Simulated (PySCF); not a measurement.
Intended: HBrOPb, singlet, geometry from GFN2-xTB (such geometries of metal compounds can be far from the true shape) (core potentials on Pb), BHANDHLYP/def2-SVP (PySCF).

The PySCF input:
```python
from pyscf import gto, scf, dft

mol = gto.M(
    atom='''
Pb   -0.07569842   -0.40476613    0.57410331
Br    0.38160001    1.43756120   -1.12380622
O    -0.76075680   -1.80393439   -0.87792454
H    -1.06267575   -2.69234469   -0.71985774
''',
    basis='def2-svp',
    ecp={'Pb': 'def2-svp'},
    verbose=4,
)

mf = dft.RKS(mol)
mf.xc = '0.5*HF + B88, LYP'
mf.kernel()
```

What the program printed (banner, timings and long lists left out):

```
PySCF version 2.14.0

[INPUT] verbose = 4
[INPUT] num. atoms = 4
[INPUT] num. electrons = 66
[INPUT] charge = 0
[INPUT] spin (= nelec alpha-beta = 2S) = 0
[INPUT] symmetry False subgroup None
[INPUT] Mole.unit = angstrom
[INPUT] Symbol           X                Y                Z      unit          X                Y                Z       unit  Magmom
[INPUT]  1 Pb    -0.075698420000  -0.404766130000   0.574103310000 AA   -0.143049281862  -0.764897130200   1.084898023106 Bohr   0.0
[INPUT]  2 Br     0.381600010000   1.437561200000  -1.123806220000 AA    0.721119508031   2.716596955301  -2.123685972883 Bohr   0.0
[INPUT]  3 O     -0.760756800000  -1.803934390000  -0.877924540000 AA   -1.437621999401  -3.408941943784  -1.659036938635 Bohr   0.0
[INPUT]  4 H     -1.062675750000  -2.692344690000  -0.719857740000 AA   -2.008166126717  -5.087794097027  -1.360333977248 Bohr   0.0

nuclear repulsion = 259.537192612752
number of shells = 31
number of NR pGTOs = 166
number of NR cGTOs = 77
basis = def2-svp
ecp = {'Pb': 'def2-svp'}

******** <class 'pyscf.dft.rks.RKS'> ********
method = RKS
initial guess = minao
damping factor = 0
level_shift factor = 0
DIIS = <class 'pyscf.scf.diis.CDIIS'>
diis_start_cycle = 1
diis_space = 8
diis_damp = 0
SCF conv_tol = 1e-09
SCF conv_tol_grad = None
SCF max_cycles = 50
direct_scf = True
direct_scf_tol = 1e-13
XC library pyscf.dft.libxc version 7.1.2
    S. Lehtola, C. Steigemann, M. J. T. Oliveira, and M. A. L. Marques,  SoftwareX 7, 1–5 (2018)
XC functionals = 0.5*HF + B88, LYP
    A. D. Becke,  Phys. Rev. A 38, 3098 (1988)
    C. Lee, W. Yang, and R. G. Parr,  Phys. Rev. B 37, 785 (1988)
    B. Miehlich, A. Savin, H. Stoll, and H. Preuss,  Chem. Phys. Lett. 157, 200 (1989)
radial grids:
    Treutler-Ahlrichs [JCP 102, 346 (1995); DOI:10.1063/1.469408] (M4) radial grids

becke partition: Becke, JCP 88, 2547 (1988); DOI:10.1063/1.454033
pruning grids: <function nwchem_prune>
grids dens level: 3
symmetrized grids: False
atomic radii adjust function: <function treutler_atomic_radii_adjust>
small_rho_cutoff = 0
Set gradient conv threshold to 3.16228e-05
Initial guess from minao.
tot grids = 67544
init E= -2872.95266724174
  HOMO = -0.929743150673422  LUMO = -0.820804997843574  gap/eV = 2.96436
cycle= 1 E= -2898.85017087708  delta_E= -25.9  |g|= 1.84  |ddm|= 13.4
  HOMO = -0.135523952518796  LUMO = -0.0305184077653295  gap/eV = 2.85735
cycle= 2 E= -2898.77271829595  delta_E= 0.0775  |g|= 1.85  |ddm|= 4.39
  HOMO = -0.437074265837822  LUMO = -0.139181772853981  gap/eV = 8.10607
cycle= 3 E= -2899.49970133952  delta_E= -0.727  |g|= 0.541  |ddm|= 1.78
  HOMO = -0.45258295737655  LUMO = -0.185598747874366  gap/eV = 7.26501
cycle= 4 E= -2899.56145371665  delta_E= -0.0618  |g|= 0.0516  |ddm|= 0.562
  HOMO = -0.465564175950127  LUMO = -0.175437362608648  gap/eV = 7.89475
cycle= 5 E= -2899.56256511447  delta_E= -0.00111  |g|= 0.0298  |ddm|= 0.127
  HOMO = -0.462804507499215  LUMO = -0.177705084513164  gap/eV = 7.75795
cycle= 6 E= -2899.56280696104  delta_E= -0.000242  |g|= 0.0055  |ddm|= 0.0449
  HOMO = -0.462837128816407  LUMO = -0.176904383825438  gap/eV = 7.78063
cycle= 7 E= -2899.56282410013  delta_E= -1.71e-05  |g|= 0.00141  |ddm|= 0.0105
  HOMO = -0.462712560122555  LUMO = -0.176923301626296  gap/eV = 7.77672
cycle= 8 E= -2899.5628258873  delta_E= -1.79e-06  |g|= 0.000417  |ddm|= 0.0041
  HOMO = -0.462756254684711  LUMO = -0.176943526238581  gap/eV = 7.77736
cycle= 9 E= -2899.56282602185  delta_E= -1.35e-07  |g|= 9.96e-05  |ddm|= 0.00111
  HOMO = -0.462729584974457  LUMO = -0.176936129883984  gap/eV = 7.77684
cycle= 10 E= -2899.56282602857  delta_E= -6.72e-09  |g|= 2.17e-05  |ddm|= 0.000258
  HOMO = -0.462732311297834  LUMO = -0.176934189405351  gap/eV = 7.77696
cycle= 11 E= -2899.56282602889  delta_E= -3.22e-10  |g|= 4.84e-06  |ddm|= 5.89e-05
  HOMO = -0.462731210669841  LUMO = -0.176934021432395  gap/eV = 7.77694
Extra cycle  E= -2899.5628260289  delta_E= -2.73e-12  |g|= 2.02e-06  |ddm|= 1.05e-05
converged SCF energy = -2899.5628260289
```

Task: Why isn't this the intended calculation, and what should change?

Result: The exchange weights add up to more than one. The run ends without an error, but with the wrong result: -2899.56283 Eh against -2842.37388 Eh for the correct input (-57.19 Eh). Signs: functional in use 0.5*HF + B88, LYP in place of bhandhlyp. Mend: '0.5*HF + 0.5*B88, LYP'.
```diff
 mf = dft.RKS(mol)
-mf.xc = '0.5*HF + B88, LYP'
+mf.xc = 'bhandhlyp'
 mf.kernel()
```
